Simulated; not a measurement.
Species: No. Configuration: [Rn] 5f12.5 7s1.5 7p2 (fractional occupations, a model configuration).

Method: Dirac Kohn-Sham, PBEsol, spin-unpolarised, spherical densities, point nucleus; open shells fill j = l - 1/2 first; computed with a radial shooting solver on a logarithmic mesh with Libxc functionals.

Energy parts (hartree):
part                       energy
total                 -36802.9899
kinetic                48518.6378
electron-nucleus      -98220.4139
Hartree                13473.6614
exchange-correlation    -574.8753

Orbitals (lengths in bohr, moments of r in powers of bohr; r(max) is where P^2 peaks):
orbital	occ.	eigenvalue (hartree)	r(max)
1s1/2	2	-5511.106	0.006597
2s1/2	2	-1072.355	0.04102
2p1/2	2	-1036.582	0.02829
2p3/2	4	-797.8444	0.03865
3s1/2	2	-279.4176	0.1167
3p1/2	2	-263.3192	0.1074
3p3/2	4	-206.8290	0.1277
3d3/2	4	-182.7326	0.09730
3d5/2	6	-172.0798	0.1025
4s1/2	2	-75.48456	0.2587
4p1/2	2	-68.05283	0.2540
4p3/2	4	-52.57640	0.2921
4d3/2	4	-41.21271	0.2785
4d5/2	6	-38.50580	0.2889
4f5/2	6	-23.52674	0.2400
4f7/2	8	-22.76575	0.2444
5s1/2	2	-17.79351	0.5239
5p1/2	2	-14.70212	0.5340
5p3/2	4	-10.61161	0.6092
5d3/2	4	-6.18002	0.6418
5d5/2	6	-5.57957	0.6650
6s1/2	2	-2.72593	1.090
6p1/2	2	-1.78219	1.175
6p3/2	4	-1.12050	1.388
5f5/2	6	-0.67408	0.7723
5f7/2	6.5	-0.58198	0.7886
7s1/2	1.5	-0.26495	2.793
7p1/2	2	-0.11464	3.482
7p3/2	0	-0.06802	4.255

The highest occupied level is 7p1/2 at -3.120 eV. Summed over all electrons, <r^2> = 103.6 bohr^2, which gives a Langevin (diamagnetic) susceptibility term of -82 x 10^-6 cm^3/mol.

Run on one thread of a shared host, so times are rough (Intel(R) Xeon(R) Platinum 8375C CPU @ 2.90GHz): 0.23 s of CPU time, 0.23 s wall, 15 iterations on 2728 mesh points.
